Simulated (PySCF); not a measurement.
Order these species by their calculated properties.

Species are written as SMILES; each is one conformer at its optimised geometry, gas phase (atoms past krypton carry core potentials, spin–orbit coupling is left out). Electronic properties by PySCF.

The conformers computed, where there is a choice (atom-mapped SMILES and torsion angles):
- `[CH2:1]=[C:2]([CH:3]=[O:4])[CH2:5][F:6]`: C1–C2–C3–O4 180°, C1–C2–C5–F6 0°
- `[CH2:1]=[CH:2][N:3]=[CH2:4]`: C1–C2–N3–C4 180°
- `[OH:1][C@H:2]1[CH2:3][CH:4]=[C:5]1[F:6]`: H–O1–C2–C3 -171°

Problem. Rank by static isotropic polarisability, lowest first (wB97X-D/def2-SVPD at PBE0-D3(BJ)/def2-SVP geometries).
A. `[F][Ti+]1234([F])([F])<-[cH]5[cH]->1[cH]->2[cH-]->3[cH]->45`
B. `C=C(C=O)CF`
C. `[H][Si]([H])([H])I`
D. `C[C@@H]1C=N1`
E. `F[C@@H]1C=COC1`

Solution. D (40.7 au), E (49.6 au), B (54.1 au), C (64.7 au), A (82.3 au).

Problem. Give the two extremes of that set as polarisability volumes in Å³.

Solution. `C[C@@H]1C=N1`: 6.03 Å³; `[F][Ti+]1234([F])([F])<-[cH]5[cH]->1[cH]->2[cH-]->3[cH]->45`: 12.19 Å³.

Problem. Rank by electronic spatial extent ⟨r²⟩ about the centre of nuclear charge, highest first (wB97X-D/def2-SVPD at PBE0-D3(BJ)/def2-SVP geometries).
A. `C1(F)=CC[C@@H]1O`
B. `C=C(C=O)CF`
C. `C=CN=C`
D. `C[C@@H]1C=N1`
E. `F[C@@H]1C=COC1`

Solution. B (606 bohr²), A (514 bohr²), E (467 bohr²), C (304 bohr²), D (254 bohr²).

Problem. Give the two extremes of that set in Å².

Solution. `C[C@@H]1C=N1`: 71 Å²; `C=C(C=O)CF`: 170 Å².

Problem. Rank by vertical ionisation energy, highest first (ΔSCF wB97X-D/def2-SVPD at PBE0-D3(BJ)/def2-SVP geometries).
A. `F[C@@H]1C=COC1`
B. `C=CN=C`
C. `C=C(C=O)CF`
D. `O[C@H]1CC=C1F`
E. `C[C@@H]1C=N1`

Solution. C (10.24 eV), E (10.07 eV), D (9.65 eV), B (9.51 eV), A (9.21 eV).

Problem. Rank by HOMO–LUMO gap, highest first (wB97X-D/def2-SVPD at PBE0-D3(BJ)/def2-SVP geometries).
A. `C[C@@H]1C=N1`
B. `C=C(CF)C=O`
C. `[F][Ti+]1234([F])([F])<-[cH]5[cH]->1[cH]->2[cH-]->3[cH]->45`
D. `[SiH3]I`

Solution. A (10.88 eV), D (10.18 eV), B (9.57 eV), C (9.44 eV).

Problem. By how much do the two ends of that ranking differ?

Solution. By 1.44 eV, between `C[C@@H]1C=N1` and `[F][Ti+]1234([F])([F])<-[cH]5[cH]->1[cH]->2[cH-]->3[cH]->45`.

Problem. Rank by HOMO energy, lowest first (wB97X-D/def2-SVPD at PBE0-D3(BJ)/def2-SVP geometries).
A. `C[C@@H]1C=N1`
B. `C=C(C=O)CF`
C. `C=CN=C`
D. `F[C@@H]1C=COC1`

Solution. B (-9.86 eV), A (-9.56 eV), C (-9.13 eV), D (-8.82 eV).

Problem. Give the two extremes of that set in hartree.

Solution. `C=C(C=O)CF`: -0.362 Eh; `F[C@@H]1C=COC1`: -0.324 Eh.

Problem. Rank by lowest singlet excitation, lowest first (TDDFT wB97X-D/def2-SVPD at PBE0-D3(BJ)/def2-SVP geometries).
A. `[F][Ti+]1234([F])([F])<-[cH]5[cH]->1[cH]->2[cH-]->3[cH]->45`
B. `C=C(C=O)CF`
C. `O[C@H]1CC=C1F`
D. `C=CN=C`
E. `[H][Si]([H])([H])I`
F. `F[C@@H]1C=COC1`

Solution. B (3.91 eV), A (4.24 eV), D (4.49 eV), E (5.56 eV), F (6.37 eV), C (6.98 eV).

Problem. Give the two extremes of that set as wavelengths.

Solution. `C=C(C=O)CF`: 317 nm; `O[C@H]1CC=C1F`: 178 nm.

wB97X-D is run here without its empirical dispersion term; that term would change no orbital, density or response property at a fixed geometry.

Run times: 7 timed runs behind this (TDDFT wB97X-D/def2-SVPD; inputs of 5 to 14 atoms) needed 4.9 to 91 s of wall time each (median 37 s), on one thread of Arm Neoverse V1 (where recorded). Some hosts were shared with other jobs.
